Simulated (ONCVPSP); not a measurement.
# mercury (Hg): ONCV pseudisation with LDA (Perdew-Wang 92), scalar-relativistic reference atom.

ONCVPSP 4.0.1 input, shortened (lines: element, Z, core and valence counts, functional; n l f; lmax; l rc ep ncon nbas qcut; lloc lpopt rc5 dvloc0; l nproj debl; icmod fcfact rcfact), LDA (Perdew-Wang 92), scalar-relativistic:

```
  Hg 80.00   10    4  -001012      upf
    1    0    2.00
    2    0    2.00
    2    1    6.00
    3    0    2.00
    3    1    6.00
    3    2   10.00
    4    0    2.00
    4    1    6.00
    4    2   10.00
    4    3   14.00
    5    0    2.00
    5    1    6.00
    5    2   10.00
    6    0    1.00
    3
    0    1.25    0.00    3    7   10.10
    1    1.65    0.00    3    7   10.10
    2    1.85    0.00    4    8    8.50
    3    1.65    0.33    4    8    6.70
    4    2    1.10   -1.00
    0    2    3.40
    1    2    3.30
    2    3    2.60
    3    3    1.20
    3    1.75    1.30
```

Q: Does the generator finish with these settings?

A: No. ONCVPSP 4.0.1 stopped with "ERROR pspot: first pseudo wave function has node, program will stop": the optimised pseudo-wave of the first projector has a node, so the radial equation cannot be inverted for a potential. It happened in the s channel.

Time and hardware: the ONCVPSP run behind this lasted 0.24 s of wall time on one thread (processor not recorded).
